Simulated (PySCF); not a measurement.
Compounds:

A. `CN(C)[Si@@H](O)c1ccoc1`
B. `C1(C#CCF)=CN=CN1[SiH3]`
C. `C(C/C(=C\C#N)C[SiH2]F)#N`

Spectrum 1. 1H NMR (400 MHz, computed): δ 7.56 (m, 1H), 7.47 (m, 1H), 6.89 (m, 1H), 5.38 (s, 1H), 2.62 (s, 6H), 1.56 (br s, 1H). 13C{1H} NMR (computed): δ 152.2 (CH), 146.7 (CH), 122.4 (C), 120.7 (CH), 37.6 (CH3).

Spectrum 2. 1H NMR (400 MHz, computed): δ 5.32 (s, 1H), 5.23 (m, 2H), 3.67 (s, 2H), 2.35 (m, 2H). 13C{1H} NMR (computed): δ 166.0 (C), 120.7 (C), 120.7 (C), 103.6 (CH), 29.9 (CH2), 26.1 (CH2).

Spectrum 3. 1H NMR (400 MHz, computed): δ 7.78 (m, 1H), 7.28 (m, 1H), 5.71 (m, 2H), 5.09 (s, 3H). 13C{1H} NMR (computed): δ 147.7 (CH), 145.6 (CH), 120.9 (C), 101.7 (C), 87.9 (C), 74.3 (CH2).

All values are calculated (PySCF 2.14.0 with density-fitted response routines): NMR shieldings at PBE0/pcSseg-1/GIAO, geometry: GFN2-xTB. No relativistic terms, isolated molecule, one conformer, averaged over atoms made equivalent by symmetry, fast rotation or ring inversion.

Shifts are taken against calculated references (same method and geometry level): 1H (σ = 31.72 ppm), 13C (σ = 186.93 ppm) vs TMS. Splittings of carbon signals by F and P are missing where no couplings were computed. Where no couplings were computed, multiplicities follow the n + 1 count of equivalent neighbours, and m marks all less simple cases (inequivalent or close neighbours, rings, F or P nearby). Shifts are as computed. Against solution values, carbons near 30 ppm lie about +3 ppm off and those near 130 ppm about +5 ppm. Of 1309 compounds with measured shifts, 239 miss one by over three times the rms of a fit or turn the order of signals round; such compounds aren't used in these exercises. OH and NH positions are gas-phase values without hydrogen bonding to other molecules.

**Question.** Which spectrum belongs to which compound?

**Answer.** 1–A, 2–C, 3–B.

- Spectrum 1 (A): 5 13C signals; δC 37.6 is a methyl carbon bonded to N; δH 7.56 is the hydrogen on an aromatic CH next to the ring oxygen.
- Spectrum 2 (C): 6 13C signals; δC 120.7 is a nitrile carbon; δC 120.7 is a nitrile carbon.
- Spectrum 3 (B): 6 13C signals; δC 147.7 is an aromatic CH next to a ring nitrogen; δC 101.7 is an alkyne carbon.

Time and hardware: 3 timed runs behind this (PBE0/pcSseg-1 NMR shielding; inputs of 17 to 21 atoms) needed 72 to 98 s of wall time each, on one thread of Arm Neoverse N1. The hosts were shared, so the times are rough.
